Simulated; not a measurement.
The rhodium ion Rh2+, configuration [Ar] 3d10 4s2 4p4 4d9 (not the ground configuration). Method: Dirac Kohn-Sham, LDA (Slater exchange, Perdew-Wang correlation), spin-unpolarised, spherical densities, finite nucleus; open shells fill j = l - 1/2 first; Fermi nuclear charge, rms radius 4.4945 fm; computed with a radial shooting solver on a logarithmic mesh with Libxc functionals.

Normalised radial functions P(r) = r R(r) (large component), r in bohr:

r           4s1/2    4p1/2    4p3/2
0.001455   0.0589   0.0025   0.0010
0.001909   0.0745   0.0036   0.0016
0.002486   0.0930   0.0053   0.0027
0.003237   0.1150   0.0079   0.0045
0.004215   0.1407   0.0118   0.0074
0.005533   0.1703   0.0180   0.0123
0.007205   0.2006   0.0273   0.0199
0.009382   0.2294   0.0413   0.0319
0.01222    0.2515   0.0623   0.0503
0.01603    0.2590   0.0937   0.0789
0.02088    0.2405   0.1366   0.1189
0.02719    0.1843   0.1931   0.1730
0.03569    0.0770   0.2635   0.2425
0.04647   -0.0740   0.3343   0.3152
0.06051   -0.2481   0.3863   0.3739
0.07879   -0.3911   0.3855   0.3853
0.1034    -0.4201   0.2862   0.3035
0.1347    -0.2582   0.0691   0.1033
0.1753     0.0891  -0.2369  -0.1943
0.2283     0.4808  -0.5181  -0.4850
0.2997     0.6597  -0.5976  -0.5955
0.3902     0.4009  -0.3368  -0.3744
0.5081    -0.2341   0.2120   0.1472
0.6617    -0.8959   0.7964   0.7356
0.8685    -1.1863   1.1088   1.0821
1.131     -0.9862   1.0050   1.0164
1.473     -0.5662   0.6558   0.6862
1.933     -0.2164   0.3017   0.3283
2.517     -0.0553   0.0985   0.1121
3.277     -0.0084   0.0207   0.0249
4.267     -0.0007   0.0025   0.0032

4s1/2: eigenvalue -106.50 eV, 3 radial nodes at r = 0.0412, 0.165, 0.466 bohr, <r> = 0.970 bohr, 90 % of the charge inside 1.41 bohr. 4p1/2: eigenvalue -76.877 eV, 2 radial nodes at r = 0.144, 0.463 bohr, <r> = 1.04 bohr, 90 % of the charge inside 1.54 bohr. 4p3/2: eigenvalue -72.777 eV, 2 radial nodes at r = 0.149, 0.476 bohr, <r> = 1.07 bohr, 90 % of the charge inside 1.59 bohr.

Cost: the calculation behind this took 0.14 s of wall time on one thread (processor not recorded).
